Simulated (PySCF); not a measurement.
This PySCF input asks for the NMR shieldings of SMILES [NH2][GeH2][C](=O)O, CH$_{5}$GeNO$_{2}$; the geometry comes from GFN2-xTB.

```python
import basis_set_exchange as bse
import numpy as np
from pyscf import gto, dft
from pyscf.prop import nmr

atoms = """
N    -1.689043    0.766224   -0.409099
Ge   -0.678491   -0.653536    0.089447
C     1.212893   -0.144742    0.514075
O     1.655842    0.176472    1.581639
O     1.940742   -0.153401   -0.604108
H    -1.424376    1.222508   -1.272300
H    -1.832308    1.479280    0.294141
H    -1.349010   -1.218102    1.304068
H    -0.689478   -1.585266   -1.084627
H     2.862111    0.115217   -0.435764
"""
names = dict.fromkeys(["N", "Ge", "C", "O", "H"], "pcSseg-1")
basis = {el: gto.basis.parse(bse.get_basis(n, elements=[el], fmt="nwchem")) for el, n in names.items()}
mol = gto.M(atom=atoms, basis=basis, charge=0, verbose=0)
mf = dft.RKS(mol, xc="PBE0")
mf.grids.level = 2
mf.grids.alignment = dft.numint.BLKSIZE   # the property module wants whole blocks of grid points
mf.conv_tol = 1e-9
mf.kernel()

calc = nmr.RKS(mf)   # GIAO
C = mf.mo_coeff
Co = C[:, mf.mo_occ > 0]
resp = mf.gen_response(singlet=True, hermi=2)
def vind(x):   # induced exchange potential for any number of trial vectors
    d = np.einsum("pi,xij,qj->xpq", C, 2 * x.reshape(-1, C.shape[1], Co.shape[1]), Co, optimize=True)
    return np.einsum("xpq,pi,qj->xij", resp(d - d.transpose(0, 2, 1)), C, Co, optimize=True).ravel()
mo1, _ = nmr.rhf.solve_mo1(calc, with_cphf=vind)
sigma = calc.kernel(mo1)
for i, s in enumerate(sigma):   # ppm
    w = np.linalg.eigvalsh((s + s.T) / 2)
    print("%2d %-2s iso %8.1f  s11 %8.1f  s22 %8.1f  s33 %8.1f" % (i, mol.atom_pure_symbol(i), w.mean(), *w))
```

Problem. What does it print?

Solution. 
```
 0 N  iso    265.2  s11    239.7  s22    265.3  s33    290.4
 1 Ge iso   1437.5  s11   1381.3  s22   1421.6  s33   1509.4
 2 C  iso      4.7  s11   -100.4  s22     38.0  s33     76.4
 3 O  iso   -152.6  s11   -440.7  s22   -248.3  s33    231.2
 4 O  iso    103.4  s11    -61.8  s22    136.6  s33    235.5
 5 H  iso     31.5  s11     23.2  s22     27.4  s33     43.9
 6 H  iso     31.4  s11     23.3  s22     27.2  s33     43.7
 7 H  iso     27.1  s11     20.7  s22     22.4  s33     38.4
 8 H  iso     26.9  s11     20.5  s22     22.2  s33     37.9
 9 H  iso     25.3  s11     18.7  s22     23.6  s33     33.7
```

These numbers come from an equivalent density-fitted implementation of the same equations, which agrees with the script to about 0.01 ppm for H and up to a few tenths of a ppm for heavy atoms, so last digits may differ.

Relativistic effects, spin–orbit coupling among them, are left out; they matter for Ge and for the light atoms bonded to it.

Size and cost of the density-fitted run: 134 basis functions, 14 s wall time on 1 thread of an Arm Neoverse V1, shared host; peak memory 0.68 GiB.
